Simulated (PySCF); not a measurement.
# Electron correlation in Ac⁷⁸⁺ (actinium, charge +78)

[Ne] 3s1, 2S determinant. Calculation: PySCF 2.14, in an even-tempered Gaussian basis (16 s from 27 bohr⁻², ratio 2.5; 12 p from 36 bohr⁻², ratio 2.5; 4 d from 130 bohr⁻², ratio 2.7; 4 f from 190 bohr⁻², ratio 2.7); scalar relativity by spin-free X2C-1e. Frozen: 1s2; 9 electrons correlated; the 16 highest virtual orbitals of each spin left out.

MP2 pair energies summed by pair of shells (mhartree):

```json
{"pair": "2p-2p", "energy": "-242.46", "share (%)": "63.9"}
{"pair": "2s-2p", "energy": "-79.42", "share (%)": "20.9"}
{"pair": "2p-3s", "energy": "-37.48", "share (%)": "9.9"}
{"pair": "2s-2s", "energy": "-13.97", "share (%)": "3.7"}
{"pair": "2s-3s", "energy": "-5.91", "share (%)": "1.6"}
```

Total MP2 correlation energy: -379.25 mhartree.

At this charge the one-electron X2C treatment keeps the bare 1/r₁₂, with no two-electron picture change or Breit term. The effect here is smaller than on the frozen 1s shell; and a scalar Hamiltonian misses the large spin-orbit splitting of the p shells, which matters for ns² → np² pairs.
